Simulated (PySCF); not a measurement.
PySCF input file for Al2(mu-OH)2(H)4 (Al2H6O2), SMILES [OH][AlH2].[OH][AlH2] (of the two monomers; the molecule is their bridged dimer), neutral, multiplicity 1, KT2/pcSseg-1. Geometry: PBE0-D3(BJ)/def2-SVP. The geometry has at least one imaginary mode, so it is a saddle point at that level. The isomer is the one that the SMILES or the coordinates give; other isomers of the formula were not compared.

```python
import numpy as np
from pyscf import gto, scf, dft
from pyscf.prop.nmr import rks as nmr

mol = gto.M(
    atom='''
    Al    0.00000000    0.00000000    1.43922119
    Al   -0.00000000   -0.00000000   -1.43922119
    O     0.00000000   -1.19000727    0.00000000
    H    -0.00000001   -2.14912813    0.00000000
    H     1.38704598   -0.00000001    2.21582928
    H    -1.38704599    0.00000000    2.21582928
    O    -0.00000000    1.19000727   -0.00000000
    H     0.00000001    2.14912813   -0.00000000
    H     1.38704599   -0.00000000   -2.21582928
    H    -1.38704598    0.00000001   -2.21582928
    ''',
    basis='pcSseg-1',
    charge=0,
    spin=0,
    max_memory=1600,
    verbose=3,
)
mf = dft.RKS(mol, xc='kt2')
mf.grids.level = 3
mf.conv_tol = 1e-10
mf.max_cycle = 100
mf.kernel()
n = nmr.NMR(mf)
n.verbose = 2
n.max_cycle_cphf = 60
sigma = n.kernel()
print('atom   isotropic/ppm   span/ppm')
for i, s in enumerate(sigma):
    w = np.linalg.eigvalsh((s + s.T) / 2)
    print(f'{mol.atom_symbol(i):2s}{i + 1:3d} {w.mean():14.3f} {w[2] - w[0]:11.3f}')
```

Log of the run:

```
converged SCF energy = -645.671583906867
atom   isotropic/ppm   span/ppm
Al  1        418.272     132.701
Al  2        418.272     132.701
O   3        304.910     122.075
H   4         30.199      22.358
H   5         26.453       7.745
H   6         26.453       7.745
O   7        304.910     122.075
H   8         30.199      22.358
H   9         26.453       7.745
H  10         26.453       7.745
```

Self-consistency was reached.

Cost: about 11 core-seconds (a rough figure).
